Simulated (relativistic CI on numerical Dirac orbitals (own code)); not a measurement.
# Level scheme of Cm⁴⁴⁺

Method of calculation: Dirac-Coulomb-Breit CI, separate exchange-only KLI orbitals for each configuration, a model potential for QED, unscaled Slater integrals (own radial code, finite nucleus).

Configuration list (outside the closed core [Ar] 3d10 4p6 4d10): 4s²4f⁶, 4s²4f⁵5s, 4s²4f⁵5p, 4s4f⁷, 4s²4f⁵6s. Levels of other configurations are missing.

The lowest level is 4s²4f⁶ ³P0, with 41 % of that term; Hund's rules for 4s²4f⁶ give ⁷F with J = 0, of which the calculation keeps J, while another term leads.

| No. | Configuration | Term | J | E (cm⁻¹) | % | Lifetime (s) |
| --- | --- | --- | --- | --- | --- | --- |
| 1 | 4s²4f⁶ | ³P | 0 | 0 | 41 |  |
| 2 | 4s²4f⁶ | ⁵D | 1 | 103399 | 52 | 2.21e-05 |
| 3 | 4s²4f⁶ | ⁷F | 2 | 158581 | 36 | 1.33e-04 |
| 4 | 4s²4f⁶ | ³H | 6 | 170459 | 20 |  |
| 5 | 4s²4f⁶ | ⁷F | 3 | 185532 | 28 | 1.24e-03 |
| 6 | 4s²4f⁶ | ⁷F | 4 | 203498 | 22 | 4.87e-03 |
| 7 | 4s²4f⁶ | ⁵G | 5 | 208512 | 19 | 1.47e-03 |
| 8 | 4s²4f⁶ | ⁷F | 0 | 232476 | 59 | 6.92e-06 |
| 9 | 4s²4f⁶ | ³F | 2 | 254572 | 21 | 1.11e-05 |
| 10 | 4s²4f⁶ | ⁵G | 6 | 266586 | 26 | 2.47e-05 |
| 11 | 4s²4f⁶ | ⁷F | 3 | 274468 | 34 | 2.07e-05 |
| 12 | 4s²4f⁶ | ⁷F | 1 | 284147 | 35 | 1.37e-05 |
| 13 | 4s²4f⁶ | ⁷F | 4 | 291515 | 35 | 2.82e-05 |
| 14 | 4s²4f⁶ | ⁵L | 7 | 293998 | 32 | 2.90e-05 |
| 15 | 4s²4f⁶ | ⁷F | 5 | 297569 | 31 | 2.77e-05 |
| 16 | 4s²4f⁶ | ³M | 10 | 312321 | 34 |  |
| 17 | 4s²4f⁶ | ⁵D | 2 | 313458 | 31 | 3.17e-05 |
| 18 | 4s²4f⁶ | ³H | 5 | 314495 | 20 | 2.47e-05 |
| 19 | 4s²4f⁶ | ³K | 8 | 319510 | 23 | 3.49e-03 |
| 20 | 4s²4f⁶ | ³F | 3 | 326323 | 21 | 7.57e-05 |
| 21 | 4s²4f⁶ | ⁵H | 4 | 328132 | 25 | 7.83e-05 |
| 22 | 4s²4f⁶ | ⁵G | 2 | 333573 | 30 | 1.29e-05 |
| 23 | 4s²4f⁶ | ⁵H | 6 | 337023 | 14 | 1.20e-04 |
| 24 | 4s²4f⁶ | ³M | 9 | 337065 | 28 | 4.00e-03 |
| 25 | 4s²4f⁶ | ³G | 4 | 344297 | 22 | 6.92e-05 |
| 26 | 4s²4f⁶ | ⁵G | 3 | 349273 | 20 | 1.38e-05 |
| 27 | 4s²4f⁶ | ³H | 5 | 349291 | 25 | 4.05e-05 |
| 28 | 4s²4f⁶ | ³I | 6 | 352874 | 23 | 3.69e-05 |
| 29 | 4s²4f⁶ | ³K | 7 | 356235 | 24 | 2.21e-04 |
| 30 | 4s²4f⁶ | ⁵I | 6 | 361006 | 20 | 7.55e-05 |

Energies count from the lowest computed level; lifetimes are radiative, by E1, M1, E2, M2 decay to levels of this space only; some are left blank where a channel outside the calculation adds to the decay or the decay crosses a small, uncertain gap.

The mean weight of the leading LS term, summed over parents, in these 30 levels is 28 %, and that of the leading jj configuration (from the same eigenvectors) 84 %, so jj coupling describes them better and the LS labels are nominal.

At this charge energies of transitions that change n are usually good to better than 1 %, and those within a shell (Δn = 0) to a few per cent.

LS names give the leading component of a level, which can be under half, so a name can repeat, a term be missing and a line seem to break the LS rules.

The run behind this took 1.5 s (wall time) on one thread (processor not recorded).
